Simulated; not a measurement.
Gas-phase electronic energies from the program, PBE0-D4/def2-TZVP geometries. CBS: MP2 limit from def2 TZ/QZ plus the TZ coupled-cluster correction, frozen cores. This one scheme is used for every species. Functionals use def2-TZVPP. Elements past krypton have def2 core potentials. For I outer-core shells are correlated without core-valence functions, which leaves a few kJ/mol of doubt a bond. Each species was taken in one conformer, which may not be the lowest.

`Cl[Si]1(I)CO1` + NH₃ → `N[Si]1(I)CO1` + HCl  (ligand exchange at the Si–Cl bond)

`Cl[Si]1(I)CO1`:

Z-matrix (Å, degrees):
```
Si
I 1 2.399
C 1 1.792 2 124.0
Cl 1 2.024 2 110.5 3 -160.7
O 1 1.636 2 117.8 3 60.8
H 3 1.087 1 121.8 2 -160.9
H 3 1.087 1 122.2 2 2.3
```

NH₃:

Cartesian coordinates in Å:
```
N -0.108 -0.258 -0.037
H 0.581 -0.243 0.704
H 0.349 0.082 -0.874
H -0.822 0.418 0.207
```

`N[Si]1(I)CO1`:

```xyz
9

N    -0.032   -1.220    1.137
Si   -0.404   -0.084   -0.045
I    -2.803    0.226   -0.036
C     0.670    1.160   -0.769
O     0.393   -0.148   -1.473
H     0.879   -1.639    1.223
H    -0.711   -1.569    1.790
H     1.720    1.259   -0.504
H     0.287    2.014   -1.323
```

HCl:

```xyz
2

Cl   -0.003   -0.626   -0.129
H     0.003    0.626    0.129
```

```csv
level,ΔE (kJ/mol)
revPBE,33.6
RPA@PBE/def2-TZVPP,21.6
SCS-MP2/def2-QZVPP,23.2
CCSD/CBS(def2),21.0
```

Problem. What does CCSD(T)/CBS give? (Best estimate.)

Solution. Computed: +23.4 kJ/mol. The listed levels differ from it by 10.2, -1.8, -0.2, -2.4 kJ/mol.

Problem. What do rigid-rotor, harmonic-oscillator terms from PBE0-D4/def2-TZVP frequencies (298.15 K, 1 bar) make of the CCSD(T)/CBS value? (An estimate is asked.)

Solution. Computed: ΔZPE = -9.2 kJ/mol, ΔH = +15.0 kJ/mol, ΔS = 2 J/(mol·K), ΔG = +14.6 kJ/mol.

Largest T1 diagnostic among the species: 0.011.

From PBE to PBE0 (25 % exact exchange), in def2-TZVPP and without D4, ΔE moves by −3.9 kJ/mol. Leaving LDA and LC-ωPBE aside and taking each functional with its dispersion term where it has one, the values, not all of them listed here, spread over 13.3 kJ/mol, from CAM-B3LYP-D4 to revPBE-D4. LDA lies −10.1 kJ/mol from PBE without D4. In def2-TZVPP, CCSD(T) changes the Hartree–Fock value by +5.5 kJ/mol (the triples alone add +2.4 kJ/mol) and MP2 changes it by +8.7 kJ/mol.

CCSD(T)/CBS has its own doubt, a few kJ/mol and more with outer-core shells, so smaller differences from it don't rank the levels.

Wall times of runs on species here (2 to 9 atoms): revPBE-D4/def2-TZVPP single point (4 runs), 0.2 to 1.7 s each on 2 to 4 threads; PBE-D4/def2-TZVPP single point (4 runs), 0.25 to 2.1 s each on 2 to 4 threads; LC-wPBE/def2-TZVPP single point (3 runs), 0.75 to 2.5 s each on 2 to 4 threads; CCSD(T)/def2-QZVPP single point (2 runs), 0.95 to 10 s each on 2 threads; MP2/def2-QZVPP single point (2 runs), 11 to 18 s each on 4 threads; PBE0-D4/def2-TZVP vibrational analysis (4 runs), 1.5 s to 2.6 min each on 2 to 4 threads. They ran on AMD EPYC 7R13 or Intel Xeon Platinum 8488C (where recorded). Some hosts were shared with other jobs. The program was a development build.
